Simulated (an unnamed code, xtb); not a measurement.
## Ranking isomers of C7H7Cl

6 gas-phase structures of C7H7Cl, from a drawn sample of its isomers (lower ones may exist). Each was relaxed with GFN2-xTB:

A. `C=C1C(C)=C/C1=C/Cl`, a singlet
B. `C[C@@]12C=C[C@@H]1C=C2Cl`, a singlet
C. `Cl[C@@H]1CC12C=CC=C2`, a singlet
D. `C=CC1=C[C@H](Cl)C=C1`, a singlet
E. `C[C@@]12C=C[C@@H]1C(Cl)=C2`, a singlet
F. `C#CC1(Cl)CC=CC1`, a singlet

Which do you expect lowest at r2SCAN-D4/def2-SVP, and how would the others follow?

Calculated order at r2SCAN-D4/def2-SVP: D (0.0), C (3.1), A (19.5), F (24.2), B (35.5), E (36.2) kcal/mol. Less than 1 kcal/mol parts B and E, so the order within that pair means little.

Energies above the lowest of each column, in kcal/mol; the last columns are at PBE0-D3(BJ)/def2-SVP geometries and were run for some of them only (a dash: not run or not comparable):

```
structure  GFN2-xTB  HF/STO-3G  r2SCAN-D4/def2-SVP  PBE0-D3(BJ)/def2-SVP  CCSD(T)/def2-SVP + ΔMP2/def2-TZVPP
        D       5.8        2.1                 0.0                   0.0                                 0.0
        C       0.0        0.0                 3.1                   1.5                                 8.3
        A      22.8       28.6                19.5                  19.5                                23.2
        F      15.3        6.9                24.2                     –                                   –
        B      25.2       25.3                35.5                     –                                   –
        E      25.4       25.5                36.2                     –                                   –
```

CCSD(T)/def2-SVP + ΔMP2/def2-TZVPP puts D lowest of those it was run on; GFN2-xTB picks C, HF/STO-3G picks C. Flexible structures stand in one conformer each, not always the lowest. Frequencies (GFN2-xTB) were run for A, C, D alone. ΔMP2 is the change of the MP2 energy from the smaller to the larger basis.

Over these structures GFN2-xTB departs from r2SCAN-D4/def2-SVP by 6.0 kcal/mol on average once a common shift is removed. The r2SCAN-D4/def2-SVP energy: about 2.2 s on a shared host (unnamed code).

Hardware for the timed runs behind this: 4 threads of Arm Neoverse V1. The machines were shared with other jobs. The unnamed code was a development build.
